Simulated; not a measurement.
`CC(C)[O][Ti]([OH])([OH])[OH]` → `[OH][Ti]([OH])([OH])[OH]` + `C=CC`  (alkene loss)

Program: an electronic-structure code. Geometries: PBE0-D4/def2-TZVP. ΔE: electronic, gas phase. CBS: MP2 limit from def2 TZ/QZ plus the TZ coupled-cluster correction, frozen cores. Functionals use def2-TZVPP. For Ti outer-core shells are correlated without core-valence functions, which leaves a few kJ/mol of doubt a bond. Scalar relativity is left out up to krypton. Each species was taken in one conformer, which may not be the lowest.

| level | ΔE (kcal/mol) |
| --- | --- |
| r2SCAN | 20.6 |
| BHLYP | 17.1 |
| CCSD(T)/def2-SVP | 26.7 |
| SCS-MP2/def2-TZVPP | 19.7 |

Question: What does CCSD(T)/CBS give? (Best estimate.)

Answer: the program gave: +20.5 kcal/mol. The listed levels differ from it by 0.1, -3.4, 6.2, -0.8 kcal/mol.

Largest T1 diagnostic among the species: 0.024, so the coupled-cluster value is less sure than usual.

In def2-TZVPP, CCSD(T) changes the Hartree–Fock value by +7.4 kcal/mol (the triples alone add +1.1 kcal/mol) and MP2 changes it by +8.7 kcal/mol. From r2SCAN to r2SCAN0 (25 % exact exchange), in def2-TZVPP and without D4, ΔE moves by +1.0 kcal/mol.

CCSD(T)/CBS has its own doubt, a few kJ/mol and more with outer-core shells, so smaller differences from it don't rank the levels.

Wall times of runs on species here (9 to 18 atoms): PBE0-D4/def2-TZVPP single point (3 runs), 1.2 to 6.5 s each on 2 to 4 threads, plus one NVIDIA H100 GPU for one of the runs; PBE0-D4/def2-TZVP vibrational analysis (2 runs), 38 s to 2.1 min each on 2 to 4 threads. They ran on AMD EPYC 7R13 or Arm Neoverse V2 (where recorded). Some hosts and some GPUs were shared with other jobs. The program was a development build.
